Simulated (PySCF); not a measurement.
BaF2, charge +1, sextet, geometry from GFN2-xTB of the parent state (such geometries of metal compounds can be far from the true shape) (a state made from the parent by changing its charge; the spin is typed, not shown lowest) (core potentials on Ba).

PySCF was given this input:
```python
from pyscf import gto, scf

mol = gto.Mole()
mol.atom = '''
    Ba    0.24590842    0.26552386    0.24588166
    F    -0.97404066    0.32198531   -1.79572217
    F    -0.55605617   -1.97413376    0.26579181
'''
mol.basis = 'def2-tzvp'
mol.ecp = {'Ba': 'def2-tzvp'}
mol.charge = 1
mol.spin = 5
mol.verbose = 3
mol.build()

mf = scf.UHF(mol)
mf = mf.density_fit(auxbasis='def2-universal-jkfit')
mf.kernel()
mf.analyze()
```

Question: What does this run give for the nuclear repulsion energy, total energy, HOMO energy, <S^2>, number of basis functions?

Answer: 
* **nuclear repulsion energy**: 53.8037 Eh
* **total energy**: -223.145447 Ha
* **HOMO energy**: -8.49 eV
* **<S^2>**: 8.795
* **number of basis functions**: 102

These values belong to a highly excited state: the sextet forces five unpaired electrons on an ion whose ground state is a doublet. The HOMO is the highest filled alpha level (-0.312 Ha), and an empty beta level lies far below it (-0.585 Ha).
